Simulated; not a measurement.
# A basis-limit estimate, worked out

An elementary step of C₂H₇AlF₂, singlet (CH₃AlF₂ ([CH3][Al]([F])[F]) + CH₄ → C₂H₆AlF ([CH3][Al]([CH3])[F]) + HF (still joined by a long Al–F bond); bonds formed: Al1–C6, F2–H5; bonds broken: H5–C6; bonds weakened to dative contacts: Al1–F2). “Start” is the structure reached by relaxing down from the saddle towards the reactants; PBE0-D4/def2-TZVP structures. The saddle:

```
12
angstrom
Al -0.6493 -0.1992 0.0759
F -0.1732 -1.3476 -1.4200
C 0.1528 -0.8284 1.7205
F -2.2942 -0.0261 -0.0312
H 0.1709 -0.3944 -1.6250
C 0.3350 1.1531 -1.0980
H 0.0274 -0.1010 2.5282
H 1.2249 -1.0135 1.6092
H -0.3131 -1.7597 2.0557
H -0.3843 1.9767 -1.1479
H 0.6928 1.0610 -2.1365
H 1.2101 1.4791 -0.5306
```

Basis: def2-TZVPP and def2-QZVPP; cores frozen in the correlated methods.

Energies in eV:

| quantity | saddle | start |
| --- | --- | --- |
| Hartree–Fock, triple zeta (X = 3) | -14172.28277 | -14174.68480 |
| Hartree–Fock, quadruple zeta (X = 4) | -14172.85804 | -14175.27733 |
| MP2 correlation, X = 3 | -26.61459 | -26.13180 |
| MP2 correlation, X = 4 | -28.76915 | -28.28652 |
| CCSD(T) correlation, X = 3 | -28.39197 | -27.92852 |

Question: Work out the barrier at the basis limit: extrapolate Hartree–Fock as E(X) = E∞ + A exp(−7.88 √X) and the MP2 correlation as E(X) = E∞ + B X^−2.97 (the exponents that Neese and Valeev fitted for def2-TZVPP and QZVPP), then add CCSD(T) − MP2 in triple zeta.

Answer: Each step is linear, so take the differences first (saddle − start): Hartree–Fock 2.40203 (X = 3) and 2.41929 (X = 4); MP2 correlation -0.48279 and -0.48263; CCSD(T) correlation -0.46345.
Two points give E∞ = E(4) + w [E(4) − E(3)], with w = 1/(exp(7.88 (2 − √3)) − 1) = 0.1377 for Hartree–Fock and w = 1/((4/3)^2.97 − 1) = 0.7407 for the correlation.
Hartree–Fock: 2.41929 + 0.1377 × 0.01726 = 2.4217 eV.
MP2 correlation: -0.48263 + 0.7407 × 0.00016 = -0.4825 eV.
CCSD(T) − MP2: -0.46345 − (-0.48279) = 0.0193 eV.
Sum: 2.4217 + (-0.4825) + 0.0193 = 1.9585 eV, or 45.16 kcal/mol. Plain CCSD(T) in triple zeta gives 1.9386 eV, so the larger basis shifts the result by 0.0199 eV.

T1 diagnostic: at most 0.012.

Labels in which every atom is bracketed show which atoms are joined, not bond orders.

For scale, one of the runs: CCSD(T)/def2-TZVPP, 264 basis functions, launched by `dft run in.yaml --threads 8 --pin off --events-out ev --progress --plain --max-ram 19148MiB`. Hardware: 8 CPU threads of an Intel Xeon Platinum 8559C, shared host. Wall time 33 s; peak host memory 6.7 GiB.
